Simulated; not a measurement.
Reactions of CH$_{7}$GeNSi (`C=N[SiH2][GeH3]`).

Calculated with an electronic-structure code (gas phase, PBE0-D4/def2-TZVP geometries, no zero-point term in ΔE). CCSD(T)/CBS adds triple-zeta CCSD(T) − MP2 to the extrapolated MP2 energy (def2 sets, frozen cores). This one scheme is used for every species. Functionals use def2-TZVPP. B3LYP here is the variant with VWN-RPA as its local correlation; programs differ in this. Elements past krypton have def2 core potentials. For Br, Ge, In, Sb outer-core shells are correlated without core-valence functions, which leaves a few kJ/mol of doubt a bond. Scalar relativity is left out up to krypton. One conformer a species, not always the lowest.

| reaction | CCSD(T)/CBS(def2) (eV) |
| --- | --- |
| `C=N[SiH2][GeH3]` + `[GeH3][SbH2]` → `C=N[SiH2][SbH2]` + `[GeH3][GeH3]` | ? |
| `C=N[SiH2][GeH3]` + H₂S → `C=N[SiH2]S` + GeH₄ | ? |
| `C=N[SiH2][GeH3]` + `COC=O` → `O=C[O][GeH3]` + `C=N[SiH2]C` | -1.10 |
| `C=N[SiH2][GeH3]` + `BN` → `N[SiH2][GeH3]` + `BN=C` | 0.21 |
| `C=N[SiH2][GeH3]` + `[CH3][In]([F])[Cl]` → `C=N[SiH2]Cl` + `[CH3][In]([F])[GeH3]` | -0.35 |
| `C=N[SiH2][GeH3]` + `FC(F)(F)Br` → `C=N[SiH2]Br` + `F[C](F)(F)[GeH3]` | ? |
| `C=N[SiH2][GeH3]` + H₂ → `[SiH3][GeH3]` + `C=N` | 0.12 |
| `C=N[SiH2][GeH3]` + `[SiH3][AlH][Br]` → `C=N[SiH2][AlH][SiH3]` + `[GeH3][Br]` | 1.13 |
| `C=N[SiH2][GeH3]` + `B[CH2][GeH2][F]` → `B[SiH2]N=C` + `[F][GeH2][CH2][GeH3]` | 0.69 |

Problem. Fill in the missing values. (An estimate is asked.)

Solution. The calculation gave: `C=N[SiH2][GeH3]` + `[GeH3][SbH2]` → `C=N[SiH2][SbH2]` + `[GeH3][GeH3]`: -0.07 eV; `C=N[SiH2][GeH3]` + H₂S → `C=N[SiH2]S` + GeH₄: -0.49 eV; `C=N[SiH2][GeH3]` + `FC(F)(F)Br` → `C=N[SiH2]Br` + `F[C](F)(F)[GeH3]`: -1.27 eV.

Largest T1 diagnostic: 0.016, for `BN=C`.

Wall-clock times of runs on species here (2 to 13 atoms): PBE0-D4/def2-TZVPP single point (28 runs), 0.05 to 6 s each; PBE0-D4/def2-TZVP vibrational analysis (23 runs), 0.15 s to 2.6 min each. They ran on 2 to 4 threads of various AMD EPYC, Arm Neoverse and Intel Xeon processors (where recorded). Some hosts were shared, and the program was a development build.
